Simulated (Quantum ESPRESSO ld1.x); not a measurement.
Values are calculated unless marked as measured or tabulated.
Problem. U3+, 89 electrons, occupied as [Rn] 5f2 7s1 (not the ground configuration). Code: ld1.x of Quantum ESPRESSO 7.5. Model: Dirac Kohn-Sham, LDA (Slater exchange, Perdew-Zunger correlation), spin-unpolarised, spherical densities, point nucleus; open shells are shared between the two j in proportion to 2j + 1. Some entries of the table are withheld. Estimate them.

orbital      occ.  eigenvalue (eV)  <r^2> (bohr^2)  <r> (bohr)
1s1/2           2      -115779.196       0.0002616     0.01364
2s1/2           2       -21647.864        0.003856     0.05652
2p1/2           2       -20875.639        0.002658     0.04577
2p3/2           4       -17049.828        0.003823     0.05601
3s1/2           2        -5486.348         0.02496      0.1472
3p1/2           2        -5135.677         0.02242      0.1383
3p3/2           4        -4254.267         0.02855      0.1567
3d3/2           4              (1)         0.02142      0.1351
3d5/2           6              (2)         0.02305      0.1405
4s1/2           2        -1419.166          0.1158      0.3201
4p1/2           2              (3)          0.1156      0.3184
4p3/2           4              (4)          0.1433      0.3551
4d3/2           4         -780.128          0.1427      0.3518
4d5/2           6         -737.831          0.1515      0.3628
4f5/2           6         -407.410          0.1453      0.3521
4f7/2           8         -396.388          0.1496      0.3575
5s1/2           2         -338.693          0.4974      0.6669
5p1/2           2         -277.362          0.5407      0.6938
5p3/2           4         -222.488          0.6708      0.7731
5d3/2           4         -132.764          0.8497         (5)
5d5/2           6         -124.599          0.9052         (6)
6s1/2           2          -75.458           2.334       1.447
6p1/2           2          -57.129           2.863       1.600
6p3/2           4          -47.297           3.640       1.804
5f5/2    0.857143          -31.634           2.122       1.332
5f7/2     1.14286          -30.671           2.214       1.360
7s1/2           1          -23.992           11.15       3.173

Solution. 
(1) 3d3/2 eigenvalue (eV): -3698.986
(2) 3d5/2 eigenvalue (eV): -3520.140
(3) 4p1/2 eigenvalue (eV): -1261.427
(4) 4p3/2 eigenvalue (eV): -1031.350
(5) 5d3/2 <r> (bohr): 0.8651
(6) 5d5/2 <r> (bohr): 0.8929

Time and hardware: the calculation behind this took 1.3 s of wall time on one thread (processor not recorded).
